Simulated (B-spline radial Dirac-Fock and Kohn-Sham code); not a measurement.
# Binding energies of Db⁹¹⁺ at several levels of theory

System: Db⁹¹⁺, [Ne] 3s2 3p2 (predicted ground configuration).

The density-functional columns are spherical, spin-unpolarised Dirac-Kohn-Sham results without Breit or QED terms: −ε is minus the orbital energy of the initial state and ΔSCF the difference of two total energies. The reference in the last column comes from Dirac-Fock ΔSCF + Breit + QED. All numbers are from a radial B-spline solver, in eV; a selection of levels is shown. The Kohn-Sham columns are given as differences from the reference. For the 1s level of heavy atoms much of the gap between ΔSCF and the reference is the Breit and QED part, -1167.5 eV here; for other levels the error of the functional can be larger.

```
     level  LDA −ε − DF  LDA ΔSCF − DF  Dirac-Fock
    K (1s)       +137.5        +1191.7    170578.7
   L1 (2s)       -211.5          +47.7     41237.2
L2 (2p1/2)        -84.3         +246.5     40331.9
L3 (2p3/2)       -167.9          +78.6     32681.3
   M1 (3s)        -53.8          +49.0     16490.7
 M2,3 (3p)        -64.4          +35.8     14790.1
```

Values without a named source are computed, but for edge energies of neutral atoms, which are taken from tables.
